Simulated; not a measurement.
All-electron atom: neutral chlorine in [Ne] 3s1 3p6 (not the ground configuration). Method: scalar-relativistic Kohn-Sham, LDA (Slater exchange, Perdew-Wang correlation), spin-polarised, spherical densities, finite nucleus; open shells are filled with parallel spins first; Fermi nuclear charge, rms radius 3.3654 fm; computed with a radial shooting solver on a logarithmic mesh with Libxc functionals.

Local quantities along the radius. ELF = 1/(1 + alpha^2) is the electron localisation function; alpha = (tau - tau_W)/tau_unif compares the Pauli kinetic energy density with that of the uniform gas (summed over spins); s = |grad rho|/(2 (3 pi^2)^(1/3) rho^(4/3)) is the reduced gradient; -r V(r) is the screened charge that the Kohn-Sham potential of spin up presents (atomic units); 4 pi r^2 rho is in e/bohr. tau is taken from the large components.

| r (bohr) | ELF | alpha | s | -r V(r) | 4 pi r^2 rho |
|---|---|---|---|---|---|
| 0.003932 | 1.000 | 0.01166 | 0.4285 | 16.80 | 0.5673 |
| 0.005244 | 1.000 | 0.01223 | 0.4242 | 16.74 | 0.9608 |
| 0.006994 | 1.000 | 0.01314 | 0.4244 | 16.65 | 1.603 |
| 0.009329 | 1.000 | 0.01454 | 0.4295 | 16.53 | 2.624 |
| 0.01244 | 1.000 | 0.01673 | 0.4398 | 16.37 | 4.181 |
| 0.01659 | 1.000 | 0.02025 | 0.4567 | 16.16 | 6.434 |
| 0.02213 | 0.999 | 0.02619 | 0.4820 | 15.88 | 9.451 |
| 0.02952 | 0.999 | 0.03699 | 0.5191 | 15.52 | 13.06 |
| 0.03937 | 0.997 | 0.05863 | 0.5724 | 15.06 | 16.64 |
| 0.05251 | 0.989 | 0.1077 | 0.6478 | 14.48 | 19.12 |
| 0.07004 | 0.948 | 0.2354 | 0.7468 | 13.78 | 19.35 |
| 0.09342 | 0.738 | 0.5955 | 0.8396 | 12.94 | 17.13 |
| 0.1246 | 0.342 | 1.388 | 0.7887 | 11.96 | 14.23 |
| 0.1662 | 0.254 | 1.712 | 0.4815 | 10.83 | 13.63 |
| 0.2216 | 0.517 | 0.9657 | 0.3005 | 9.598 | 16.37 |
| 0.2933 | 0.786 | 0.5218 | 0.3772 | 8.314 | 19.14 |
| 0.3911 | 0.857 | 0.4082 | 0.5762 | 6.990 | 17.47 |
| 0.5217 | 0.745 | 0.5846 | 0.8880 | 5.748 | 11.09 |
| 0.6958 | 0.199 | 2.005 | 1.114 | 4.593 | 5.221 |
| 0.928 | 0.147 | 2.408 | 0.4357 | 3.570 | 3.653 |
| 1.238 | 0.681 | 0.6841 | 0.3384 | 2.662 | 4.382 |
| 1.651 | 0.821 | 0.4662 | 0.6128 | 1.843 | 4.023 |
| 2.202 | 0.753 | 0.5726 | 1.000 | 1.218 | 2.366 |
| 2.937 | 0.518 | 0.9641 | 1.696 | 0.8043 | 0.8882 |
| 3.917 | 0.172 | 2.194 | 3.277 | 0.5232 | 0.2035 |
| 5.224 | 0.019 | 7.239 | 7.689 | 0.3070 | 0.02546 |
| 6.968 | 0.001 | 39.16 | 23.27 | 0.1449 | 0.001474 |

On this mesh the ELF has minima near r = 0.14, 0.80 bohr, which separate the shells, and maxima near 0.39 (0.86), 1.7 (0.82).

Cost: the calculation behind this needed 0.11 s of wall time on one thread of Arm Neoverse V2. The host was shared with other jobs, which can slow a run.
